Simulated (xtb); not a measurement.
Relaxation of C2H10OSi2 (intended: SMILES C[SiH2][Si@@H](C)O; every atom displaced at random, sigma 0.10 A). Method: GFN2-xTB as run in xtb.

```bash
xtb start.xyz --gfn 2 --chrg 0 --uhf 0 --ohess vtight --cycles 600 --iterations 500
```

```xyz
15

C      0.498279     1.616666    -1.316731
Si    -0.428938    -0.107768    -1.399501
Si    -0.437463    -0.934632     0.844992
C      0.923868    -1.006867     1.486232
O     -1.700682     0.337303     1.581585
H      0.381605     1.823823    -2.399466
H      1.367203     1.565546    -0.920693
H     -0.125482     2.292447    -0.936623
H     -1.701797     0.058628    -2.056434
H      0.437019    -1.210829    -1.922399
H     -1.129127    -2.109016     0.654602
H      1.782737    -1.549110     0.982224
H      1.003144    -1.307023     2.563276
H      1.696455     0.234244     1.554625
H     -2.566611     0.296765     1.284191
```

Output:

```
   -------------------------------------------------
          |                Calculation Setup                |
           -------------------------------------------------

          program call               : xtb start.xyz --gfn 2 --chrg 0 --uhf 0 --ohess vtight --cycles 600 --iterations 500
          coordinate file            : start.xyz


molecular fragmentation (1/2 indicates fragments):
111111111111121
# atoms in fragment 1/2:    14     1
 fragment masses (1/2) :      105.26        1.01
CMA distance (Bohr)    :   4.792
constraining FC (au)   :  0.0500

           -------------------------------------------------
          |                 G F N 2 - x T B                 |
           -------------------------------------------------

        Reference                      10.1021/acs.jctc.8b01176
      * Hamiltonian:
        H0-scaling (s, p, d)           1.850000    2.230000    2.230000
        zeta-weighting                 0.500000
      * Dispersion:
        s8                             2.700000
        a1                             0.520000
        a2                             5.000000
        s9                             5.000000
      * Repulsion:
        kExp                           1.500000    1.000000
        rExp                           1.000000
      * Coulomb:
        alpha                          2.000000
        third order                    shell-resolved
        anisotropic                    true
        a3                             3.000000
        a5                             4.000000
        cn-shift                       1.200000
        cn-exp                         4.000000
        max-rad                        5.000000


          ...................................................
          :                      SETUP                      :
          :.................................................:
          :  # basis functions                  42          :
          :  # atomic orbitals                  40          :
          :  # shells                           22          :
          :  # electrons                        32          :
          :  max. iterations                   500          :
          :  Hamiltonian                  GFN2-xTB          :
          :  restarted?                      false          :
          :  GBSA solvation                  false          :
          :  PC potential                    false          :
          :  electronic temp.          300.0000000     K    :
          :  accuracy                    1.0000000          :
          :  -> integral cutoff          0.2500000E+02      :
          :  -> integral neglect         0.1000000E-07      :
          :  -> SCF convergence          0.1000000E-05 Eh   :
          :  -> wf. convergence          0.1000000E-03 e    :
          :  Broyden damping             0.4000000          :
          :  net charge                          0          :
          :  unpaired electrons                  0          :
          ...................................................

 iter      E             dE          RMSdq      gap      omega  full diag
   1    -16.9390277 -0.169390E+02  0.576E+00    3.62       0.0  T
   2    -17.0365473 -0.975196E-01  0.302E+00    3.65       1.0  T
   3    -17.0434272 -0.687992E-02  0.197E+00    3.61       1.0  T
   4    -17.0445214 -0.109416E-02  0.977E-01    3.45       1.0  T
   5    -17.0471158 -0.259437E-02  0.410E-01    3.50       1.0  T
   6    -17.0472772 -0.161468E-03  0.277E-01    3.48       1.0  T
   7    -17.0474119 -0.134701E-03  0.823E-02    3.51       1.0  T
   8    -17.0474198 -0.781687E-05  0.596E-02    3.51       1.0  T
   9    -17.0474230 -0.319716E-05  0.251E-02    3.51       1.0  T
  10    -17.0474230 -0.389426E-07  0.119E-02    3.51       2.2  T
  11    -17.0474235 -0.515431E-06  0.433E-03    3.51       6.0  T
  12    -17.0474235 -0.151871E-07  0.122E-03    3.51      21.2  T
  13    -17.0474235 -0.169288E-08  0.524E-04    3.51      49.3  T
  14    -17.0474235 -0.179245E-09  0.237E-04    3.51     108.8  T

   *** convergence criteria satisfied after 14 iterations ***

         #    Occupation            Energy/Eh            Energy/eV
      -------------------------------------------------------------
         1        2.0000           -0.7630582             -20.7639
       ...           ...                  ...                  ...
        10        2.0000           -0.4489169             -12.2157
        11        2.0000           -0.4423215             -12.0362
        12        2.0000           -0.4230512             -11.5118
        13        2.0000           -0.4198401             -11.4244
        14        2.0000           -0.4086680             -11.1204
        15        2.0000           -0.3908520             -10.6356
        16        2.0000           -0.3287623              -8.9461 (HOMO)
        17                         -0.1997464              -5.4354 (LUMO)
[...]
     3  14 Si       5   8 O                                       1.6376325
     1   6 C        6   1 H                                       1.0861339
     1   6 C        7   1 H                                       1.0880595
     1   6 C        8   1 H                                       1.0882297
     2  14 Si       9   1 H                                       1.4756902
     2  14 Si      10   1 H                                       1.4782696
     3  14 Si      11   1 H                                       1.4790147
     4   6 C       12   1 H                                       1.0866918
     4   6 C       13   1 H                                       1.0858370
     4   6 C       14   1 H                                       1.0862079
     5   8 O       15   1 H                                       0.9526103 (min)

 * 6 distinct bonds (by element types)

   Z      Z             #   av. dist./Å        max./Å        min./Å
   1 H    6 C           6     1.0868600     1.0882297     1.0858370
   1 H    8 O           1     0.9526103     0.9526103     0.9526103
   1 H   14 Si          3     1.4776582     1.4790147     1.4756902
Molecule has no symmetry elements
It seems to be the C1 point group
   6 C   14 Si          2     1.8994033     1.9003061     1.8985005
   8 O   14 Si          1     1.6376325     1.6376325     1.6376325
  14 Si  14 Si          1     2.3127081     2.3127081     2.3127081

           -------------------------------------------------
          |               Frequency Printout                |
           -------------------------------------------------
 projected vibrational frequencies (cm⁻¹)
eigval :       -0.00    -0.00     0.00     0.00     0.00     0.00
eigval :       37.94    98.77   117.28   157.73   172.24   190.00
eigval :      225.44   283.62   396.91   440.99   563.15   624.36
eigval :      657.61   695.49   731.85   748.44   780.50   815.70
eigval :      817.96   823.65   829.38   848.60   880.73  1373.87
eigval :     1375.33  1490.08  1491.49  1495.88  1498.10  2097.62
eigval :     2126.32  2153.78  3014.42  3017.75  3032.84  3035.72
eigval :     3037.04  3041.26  3678.06
 reduced masses (amu)
   1: 16.70   2: 19.61   3: 16.00   4: 15.36   5: 17.46   6: 15.97   7: 12.01   8: 10.47
   9:  1.56  10:  6.45  11: 12.26  12: 16.28  13: 14.56  14:  2.72  15:  6.73  16: 22.18
  17:  1.21  18:  2.01  19:  2.03  20:  3.70  21: 11.28  22: 15.21  23:  7.86  24:  3.34
  25:  4.58  26:  3.84  27:  4.24  28:  5.89  29: 16.95  30:  3.08  31:  3.05  32:  1.60
  33:  1.59  34:  1.60  35:  1.60  36:  1.84  37:  1.97  38:  1.75  39:  1.93  40:  1.60
  41:  1.89  42:  1.73  43:  1.66  44:  1.56  45:  1.88
 IR intensities (km·mol⁻¹)
   1:  0.06   2:  0.01   3:  0.12   4:  0.03   5:  0.01   6:  0.06   7:  0.28   8:  1.86
   9:  0.29  10:  3.59  11:  3.38  12:  2.69  13:  4.99  14:110.29  15: 27.17  16:  0.21
  17:  6.20  18:206.80  19:298.58  20: 65.10  21: 31.91  22: 89.04  23: 71.71  24:122.01
  25:477.02  26: 11.74  27:114.21  28: 23.01  29:226.93  30:  5.35  31:  7.84  32:  0.63
  33:  0.42  34:  0.04  35:  0.68  36:205.12  37:554.65  38:332.02  39: 36.71  40: 23.32
  41: 41.86  42: 37.93  43: 13.94  44: 16.03  45: 11.05
 Raman intensities (Ä⁴*amu⁻¹)
   1:  0.00   2:  0.00   3:  0.00   4:  0.00   5:  0.00   6:  0.00   7:  0.00   8:  0.00
   9:  0.00  10:  0.00  11:  0.00  12:  0.00  13:  0.00  14:  0.00  15:  0.00  16:  0.00
  17:  0.00  18:  0.00  19:  0.00  20:  0.00  21:  0.00  22:  0.00  23:  0.00  24:  0.00
  25:  0.00  26:  0.00  27:  0.00  28:  0.00  29:  0.00  30:  0.00  31:  0.00  32:  0.00
  33:  0.00  34:  0.00  35:  0.00  36:  0.00  37:  0.00  38:  0.00  39:  0.00  40:  0.00
  41:  0.00  42:  0.00  43:  0.00  44:  0.00  45:  0.00
 output can be read by thermo (or use thermo option).
 writing <g98.out> molden fake output.
 recommended (thermochemical) frequency scaling factor: 1.0
           -------------------------------------------------
          |             Thermodynamic Functions             |
           -------------------------------------------------

c1  symmetry found (for desy threshold:  0.10E+00) used in thermo

          ...................................................
          :                      SETUP                      :
          :.................................................:
          :  # frequencies                          39      :
          :  # imaginary freq.                       0      :
          :  linear?                             false      :
          :  only rotor calc.                    false      :
          :  symmetry                               c1      :
          :  rotational number                       1      :
          :  scaling factor                  1.0000000      :
          :  rotor cutoff                   50.0000000 cm⁻¹ :
          :  imag. cutoff                  -20.0000000 cm⁻¹ :
          :.................................................:

    mode    ω/cm⁻¹     T·S(HO)/kcal·mol⁻¹    T·S(FR)/kcal·mol⁻¹   T·S(vib)
   ------------------------------------------------------------------------
       1     37.94    -1.59930 ( 24.89%)    -1.13784 ( 75.11%)    -1.25269
       2     98.77    -1.03707 ( 93.84%)    -0.85466 (  6.16%)    -1.02583
       3    117.28    -0.93761 ( 96.80%)    -0.80383 (  3.20%)    -0.93333
       4    157.73    -0.76827 ( 99.00%)    -0.71608 (  1.00%)    -0.76775
       5    172.24    -0.71882 ( 99.29%)    -0.69003 (  0.71%)    -0.71862
       6    190.00    -0.66424 ( 99.52%)    -0.66097 (  0.48%)    -0.66422
       7    225.44    -0.57094 ( 99.76%)    -0.61031 (  0.24%)    -0.57104
       8    283.62    -0.45072 ( 99.90%)    -0.54232 (  0.10%)    -0.45081
   ------------------------------------------------------------------------

   temp. (K)  partition function   enthalpy   heat capacity  entropy
                                   cal/mol     cal/K/mol   cal/K/mol   J/K/mol
 298.15  VIB   804.                 4369.151     27.160     26.733
         ROT  0.262E+06              888.752      2.981     27.774
         INT  0.211E+09             5257.903     30.141     54.507
         TR   0.106E+28             1481.254      4.968     39.881
         TOT                        6739.1569    35.1094    94.3880   394.9195

       T/K    H(0)-H(T)+PV         H(T)/Eh          T*S/Eh         G(T)/Eh
   ------------------------------------------------------------------------
    298.15    0.107395E-01    0.122137E+00    0.448468E-01    0.772903E-01
   ------------------------------------------------------------------------

         :::::::::::::::::::::::::::::::::::::::::::::::::::::
         ::                  THERMODYNAMIC                  ::
         :::::::::::::::::::::::::::::::::::::::::::::::::::::
         :: total free energy         -16.852332034951 Eh   ::
         ::.................................................::
         :: total energy              -16.929622357058 Eh   ::
         :: zero point energy           0.111397593692 Eh   ::
         :: G(RRHO) w/o ZPVE           -0.034107271585 Eh   ::
         :: G(RRHO) contrib.            0.077290322107 Eh   ::
         :::::::::::::::::::::::::::::::::::::::::::::::::::::

optimized geometry written to: xtbopt.xyz


           -------------------------------------------------
          | TOTAL ENERGY              -16.929622357058 Eh   |
          | TOTAL ENTHALPY            -16.807485233254 Eh   |
          | TOTAL FREE ENERGY         -16.852332034951 Eh   |
          | GRADIENT NORM               0.002673179762 Eh/α |
          | HOMO-LUMO GAP               4.458832030376 eV   |
           -------------------------------------------------
########################################################################
[WARNING] Runtime exception occurred
-1- hessian_numhess: Hessian on incompletely optimized geometry!
########################################################################
```

The run did not converge; its last values are not results. Cause: the optimiser ran out of steps.
